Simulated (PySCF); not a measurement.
Field gradients from PBE0/pcSseg-1 densities (PySCF, non-relativistic) at GFN2-xTB geometries, isolated species, one conformer each; χzz is the principal value of largest magnitude, with Q(14N) = 0.02044 b, Q(17O) = −0.0256 b, Q(35Cl) = −0.0817 b. Where η is near 1, a small change in the tensor can flip the sign of χzz. GFN2-xTB bond lengths can be off by several hundredths of an ångström, more for odd bonds, and the gradients follow them. A larger basis could move these couplings by a tenth or more.

(1) Rank these 14N sites by the size of the quadrupole coupling, smallest first.
A. N3 (silicon-bound nitrogen) in `[NH2:1][Si:2]1([NH2:3])[CH2:4][CH2:5][C@@H:6]1[N:7]([SiH3:8])[SiH3:9]`
B. The nitrogen bridging silicon atoms of `C=CC(=C)N([SiH3])[SiH3]`
C. N7 (pyridine-type nitrogen) in `[F:1][C:2]([F:3])([F:4])[c:5]1[n:6][n:7][s:8][c:9]1[SiH3:10]`
D. The nitrogen bridging silicon atoms of `C=CN1[SiH2]CC[SiH2]1`
E. The amide nitrogen of `CNC(=O)/C=C\OC(C)C`
F. The silicon-bound nitrogen of `C#C[SiH2]CN(C)[SiH3]`

(2) Rank these 17O sites by the size of the quadrupole coupling, smallest first.
A. O4 (ether oxygen) in `[CH3:1][CH2:2][CH2:3][O:4][C@@H:5]1[CH2:6][CH2:7][NH:8][C:9]1=[O:10]`
B. O9 (furan-type oxygen) in `[O:1]=[C:2]([Cl:3])[c:4]1[cH:5][cH:6][c:7]([Cl:8])[o:9]1`
C. O7 (ether oxygen) in `[CH3:1][NH:2][C:3](=[O:4])/[CH:5]=[CH:6]\[O:7][CH:8]([CH3:9])[CH3:10]`

(3) These 35Cl couplings (χzz in MHz, η) are listed in rising order: (-79.08, 0.03); (-64.98, 0.29); (-40.89, 0.10). Assign them to: the alkyl chlorine of `CN(C)C(=S)C(Cl)Cl`; the silicon-bound chlorine of `Cl[SiH2]SCC1C=C1`; Cl3 (chlorine bonded to C) in `[O:1]=[C:2]([Cl:3])[c:4]1[cH:5][cH:6][c:7]([Cl:8])[o:9]1`.

## Answers

(1) D (2.883 MHz), B (3.930 MHz), A (4.255 MHz), E (4.617 MHz), C (5.059 MHz), F (5.422 MHz).

(2) B (9.061 MHz), C (10.81 MHz), A (12.09 MHz).

(3) -79.08 MHz, η 0.03: the alkyl chlorine of `CN(C)C(=S)C(Cl)Cl`; -64.98 MHz, η 0.29: Cl3 (chlorine bonded to C) in `[O:1]=[C:2]([Cl:3])[c:4]1[cH:5][cH:6][c:7]([Cl:8])[o:9]1`; -40.89 MHz, η 0.10: the silicon-bound chlorine of `Cl[SiH2]SCC1C=C1`.

All sites together:

```
nucleus                                                                                                  site  Vzz (au)     η  χzz (MHz)
    14N                                        the nitrogen bridging silicon atoms of C=CC(=C)N([SiH3])[SiH3]    -0.818  0.52     -3.930
    14N                                                    the silicon-bound nitrogen of C#C[SiH2]CN(C)[SiH3]    -1.129  0.37     -5.422
    14N                                                              the amide nitrogen of CNC(=O)/C=C\OC(C)C    -0.961  0.19     -4.617
    14N                                           the nitrogen bridging silicon atoms of C=CN1[SiH2]CC[SiH2]1    -0.600  0.62     -2.883
    14N  N3 (silicon-bound nitrogen) in [NH2:1][Si:2]1([NH2:3])[CH2:4][CH2:5][C@@H:6]1[N:7]([SiH3:8])[SiH3:9]    -0.886  0.35     -4.255
    14N           N7 (pyridine-type nitrogen) in [F:1][C:2]([F:3])([F:4])[c:5]1[n:6][n:7][s:8][c:9]1[SiH3:10]    -1.053  0.34     -5.059
    17O             O4 (ether oxygen) in [CH3:1][CH2:2][CH2:3][O:4][C@@H:5]1[CH2:6][CH2:7][NH:8][C:9]1=[O:10]    -2.010  0.95      12.09
    17O            O7 (ether oxygen) in [CH3:1][NH:2][C:3](=[O:4])/[CH:5]=[CH:6]\[O:7][CH:8]([CH3:9])[CH3:10]     1.798  0.69     -10.81
    17O                    O9 (furan-type oxygen) in [O:1]=[C:2]([Cl:3])[c:4]1[cH:5][cH:6][c:7]([Cl:8])[o:9]1     1.506  0.06     -9.061
   35Cl                                                               the alkyl chlorine of CN(C)C(=S)C(Cl)Cl     4.120  0.03     -79.08
   35Cl                                                        the silicon-bound chlorine of Cl[SiH2]SCC1C=C1     2.130  0.10     -40.89
   35Cl                Cl3 (chlorine bonded to C) in [O:1]=[C:2]([Cl:3])[c:4]1[cH:5][cH:6][c:7]([Cl:8])[o:9]1     3.385  0.29     -64.98
```

Time and hardware: 10 timed runs behind this (PBE0/pcSseg-1 NMR shielding; inputs of 11 to 24 atoms) needed 29 s to 3 min of wall time each (median 76 s), on one thread of various Arm Neoverse and Intel Xeon processors (where recorded). Some hosts were shared with other jobs, which can slow a run.
